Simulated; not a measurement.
All-electron atom: Al2+ in [He] 2s1.75 2p6 3s1 3d0.25 (fractional occupations, a model configuration).

Method: Dirac Kohn-Sham, PBEsol, spin-unpolarised, spherical densities, finite nucleus; open shells fill j = l - 1/2 first; Fermi nuclear charge, rms radius 3.061 fm; computed with a radial shooting solver on a logarithmic mesh with Libxc functionals.

Energy parts (hartree):
total: -240.16799
kinetic: 240.67204
electron-nucleus: -565.43947
Hartree: 101.83968
exchange-correlation: -17.24025

Orbitals (lengths in bohr, moments of r in powers of bohr):
orbital	occ.	eigenvalue (hartree)	<r>	small-component weight
1s1/2	2	-56.44773	0.1203	2.11e-03
2s1/2	1.75	-4.91181	0.6212	2.91e-04
2p1/2	2	-3.51941	0.5922	2.70e-04
2p3/2	4	-3.50280	0.5944	2.69e-04
3s1/2	1	-0.92266	2.154	4.35e-05
3d3/2	0.25	-0.37894	3.277	1.64e-05
3d5/2	0	-0.37890	3.277	1.64e-05

The highest occupied level is 3d3/2 at -10.311 eV. The electron density at the nucleus is 1485 e/bohr^3. The density falls to 0.001 e/bohr^3 at r = 3.57 bohr.

The calculation behind this took 0.06 s (wall time) on one thread (processor not recorded).
